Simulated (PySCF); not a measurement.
A species of formula C7H15PSi has this rotational fingerprint, computed with PBE0/pcSseg-1 in PySCF (dipole) on a GFN2-xTB geometry, gas phase:

* Rotational constants: A = 1547, B = 649.6, C = 543.0 MHz
* Dipole components: |μa| = 0.85 D, |μb| = 1.44 D, |μc| = 0.26 D
* Inertial defect: -173.91 u·Å²
* κ: -0.79

Question: Which structure is it? (One computed conformer of each.)
A. `[CH2:1]=[CH:2][C@@H:3]1[CH2:4][CH2:5][C@@H:6]([SiH2:7][PH2:8])[CH2:9]1` with C1–C2–C3–C4 -10°, C5–C6–Si7–P8 -48°, C6–Si7–P8–H -74° and -167°, C2–C3–C4–C5 -165°, C3–C4–C5–C6 29°, C4–C5–C6–Si7 -127°, C5–C6–C9–C3 -21°
B. `[CH2:1]=[CH:2]/[P:3]=[C:4](/[SiH3:5])[C:6]([CH3:7])([CH3:8])[CH3:9]` with C1–C2–P3–C4 100°
C. `[CH3:1][C:2]1=[CH:3][P:4]1[CH2:5][Si:6]([CH3:7])([CH3:8])[CH3:9]` with C3–P4–C5–Si6 89°
D. `[CH:1]#[C:2][CH2:3][C:4]([CH3:5])([CH3:6])[CH2:7][SiH2:8][PH2:9]` with C2–C3–C4–C5 -64°, C3–C4–C7–Si8 58°, C4–C7–Si8–P9 180°, C7–Si8–P9–H -77° and -170°
E. `[CH3:1][C:2]#[C:3][C@@H:4]([CH2:5][CH3:6])[Si@@H:7]([CH3:8])[PH2:9]` with C3–C4–C5–C6 -61°, C3–C4–Si7–C8 176°, C4–Si7–P9–H 54° and 147°

Answer: D. It is C#CCC(C)(C)C[SiH2]P, an asymmetric top, point group C1. The candidates at the same level (rigid rotor, commonest isotopes):

```csv
SMILES,A (MHz),B (MHz),C (MHz),μa (D),μb (D),μc (D),Δ (u·Å²),point group,rotor
CC#C[C@@H](CC)[Si@@H](C)P,1227,735.3,581.1,0.52,0.12,0.78,-229.54,C1,asymmetric top
C=C[C@@H]1CC[C@@H]([SiH2]P)C1,3233,496.9,460.3,0.31,0.64,0.73,-75.38,C1,near-prolate asymmetric top
C=C/P=C(/[SiH3])C(C)(C)C,1443,950.4,684.4,0.47,2.00,0.08,-143.45,C1,asymmetric top
C#CCC(C)(C)C[SiH2]P,1547,649.6,543.0,0.85,1.44,0.26,-173.91,C1,asymmetric top
CC1=CP1C[Si](C)(C)C,2138,581.1,574.4,0.64,1.61,0.01,-226.28,C1,near-prolate asymmetric top
```

`C=C/P=C(/[SiH3])C(C)(C)C` has B 46 % too high; `CC1=CP1C[Si](C)(C)C` has A 38 % too high; `C=C[C@@H]1CC[C@@H]([SiH2]P)C1` has A 109 % too high; `CC#C[C@@H](CC)[Si@@H](C)P` has A 21 % too low. No structure here is proved a minimum.

Cost: 5 timed runs behind this (PBE0/pcSseg-1 NMR shielding; inputs of 24 atoms) needed 44 s to 3.5 min of wall time each (median 69 s), on one thread of various Arm Neoverse and Intel Xeon processors (where recorded). Some hosts were shared with other jobs, which can slow a run.
